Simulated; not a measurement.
`BN([SiH2][SiH3])c1ccccc1`, one more setting.

```yaml
crystal:
  periodic: [false, false, false]
  atoms:
    - {symbol: B, position_ang: [-1.332704, -2.327582, -0.636364]}
    - {symbol: N, position_ang: [-0.971760, -1.122283, -0.014623]}
    - {symbol: Si, position_ang: [-1.457050, -0.757667, 1.647438]}
    - {symbol: Si, position_ang: [0.370908, 0.129528, 2.817439]}
    - {symbol: C, position_ang: [-0.163303, -0.151174, -0.666664]}
    - {symbol: C, position_ang: [-0.519688, 1.193427, -0.634627]}
    - {symbol: C, position_ang: [0.281516, 2.144697, -1.246497]}
    - {symbol: C, position_ang: [1.443342, 1.765058, -1.899181]}
    - {symbol: C, position_ang: [1.800744, 0.424698, -1.931835]}
    - {symbol: C, position_ang: [1.008701, -0.528230, -1.314327]}
    - {symbol: H, position_ang: [-1.988694, -3.117107, -0.022603]}
    - {symbol: H, position_ang: [-0.987899, -2.537540, -1.762364]}
    - {symbol: H, position_ang: [-2.587308, 0.213822, 1.670687]}
    - {symbol: H, position_ang: [-1.930744, -2.026130, 2.251738]}
    - {symbol: H, position_ang: [1.593731, -0.661869, 2.516157]}
    - {symbol: H, position_ang: [0.091453, 0.040728, 4.277629]}
    - {symbol: H, position_ang: [0.613834, 1.553333, 2.469806]}
    - {symbol: H, position_ang: [-1.439801, 1.492853, -0.144555]}
    - {symbol: H, position_ang: [-0.010915, 3.187941, -1.216761]}
    - {symbol: H, position_ang: [2.069291, 2.508902, -2.377443]}
    - {symbol: H, position_ang: [2.711452, 0.117505, -2.433104]}
    - {symbol: H, position_ang: [1.295295, -1.572909, -1.321344]}
basis:
  gaussian: {orbitals: def2-TZVPP}
hamiltonian: {xc: {name: rPW86-PBE}, dispersion: d3bjatm}
output: {forces: true}
```

```sh
$ dft run in.yaml --threads 4 --pin off --events-out ev --progress --plain --max-ram 66560MiB --backend cuda --devices 0, --max-vram 37GiB
```

Output, abridged:

```
Functional definition: rPW86-PBE
  name "rPW86-PBE"
  cite "Murray, Lee & Langreth, J. Chem. Theory Comput. 5, 2754 (2009) doi:10.1021/ct900365q"
  cite "Perdew, Burke & Ernzerhof, Phys. Rev. Lett. 77, 3865 (1996) doi:10.1103/PhysRevLett.77.3865"
  parent pbe
  exchange = rpw86_x
  correlation = pbe_c
2688 factors; their error is unknown
mean field evaluation 1: about -24358.6374 eV, gradient 9.3e1 eV
mean field evaluation 2: about -24303.6729 eV, gradient 1.7e2 eV
mean field evaluation 4: about -24377.9865 eV, gradient 2.8e1 eV
mean field evaluation 8: about -24379.8334 eV, gradient 2.8e-1 eV
mean field evaluation 16: about -24379.7582 eV, gradient 1.7e-2 eV
mean field -24379.75820829 eV, -895.9395889609 hartree, gradient 4.3e-5 eV, S^2 0.000000; 0 other end points of the search recorded, 0 dependent functions left out
the calculation of the forces begins
reference -24379.75838352 eV, -895.9395954005 hartree; 44, 44 occupied and 456, 456 virtual orbitals, 2688 factors
Total energy: -24380.50672862 eV, -895.9670965757 hartree
Atom 0 at    -1.332704    -2.327582    -0.636364 Å, force    -0.116375    -0.371689    -0.164374 eV/Å
Atom 1 at    -0.971760    -1.122283    -0.014623 Å, force    -0.111223    -0.197157    -0.036903 eV/Å
Atom 2 at    -1.457050    -0.757667     1.647438 Å, force    -0.190709     0.031936     0.423529 eV/Å
Atom 3 at     0.370908     0.129528     2.817439 Å, force     0.034089     0.024892     0.057200 eV/Å
Atom 4 at    -0.163303    -0.151174    -0.666664 Å, force     0.005052     0.003402    -0.029866 eV/Å
Atom 5 at    -0.519688     1.193427    -0.634627 Å, force    -0.323110     0.180957     0.162037 eV/Å
Atom 6 at     0.281516     2.144697    -1.246497 Å, force    -0.127016     0.419493     0.013336 eV/Å
Atom 7 at     1.443342     1.765058    -1.899181 Å, force     0.247978     0.283573    -0.190890 eV/Å
Atom 8 at     1.800744     0.424698    -1.931835 Å, force     0.364144    -0.117826    -0.207047 eV/Å
Atom 9 at     1.008701    -0.528230    -1.314327 Å, force     0.150308    -0.374918    -0.038277 eV/Å
Atom 10 at    -1.988694    -3.117107    -0.022603 Å, force     0.013722     0.007704    -0.026790 eV/Å
Atom 11 at    -0.987899    -2.537540    -1.762364 Å, force    -0.018312    -0.003283     0.022531 eV/Å
Atom 12 at    -2.587308     0.213822     1.670687 Å, force    -0.049852     0.040824     0.005738 eV/Å
Atom 13 at    -1.930744    -2.026130     2.251738 Å, force    -0.025283    -0.045378     0.027936 eV/Å
Atom 14 at     1.593731    -0.661869     2.516157 Å, force     0.054113    -0.026226    -0.009843 eV/Å
Atom 15 at     0.091453     0.040728     4.277629 Å, force    -0.000792     0.000750     0.057894 eV/Å
Atom 16 at     0.613834     1.553333     2.469806 Å, force     0.020762     0.054770    -0.010759 eV/Å
Atom 17 at    -1.439801     1.492853    -0.144555 Å, force    -0.085802     0.037473     0.039530 eV/Å
Atom 18 at    -0.010915     3.187941    -1.216761 Å, force    -0.028782     0.105487     0.002695 eV/Å
Atom 19 at     2.069291     2.508902    -2.377443 Å, force     0.064099     0.075378    -0.046873 eV/Å
Atom 20 at     2.711452     0.117505    -2.433104 Å, force     0.092659    -0.030053    -0.050206 eV/Å
Atom 21 at     1.295295    -1.572909    -1.321344 Å, force     0.030328    -0.100112    -0.000597 eV/Å
Dipole moment:     0.142082     0.259580     0.018166 e Å
```

It took 11 s on 4 threads of an AMD EPYC 7R13 on a shared host and a share of an NVIDIA H100 80 GB, with 1.4 GiB of host memory at the peak.
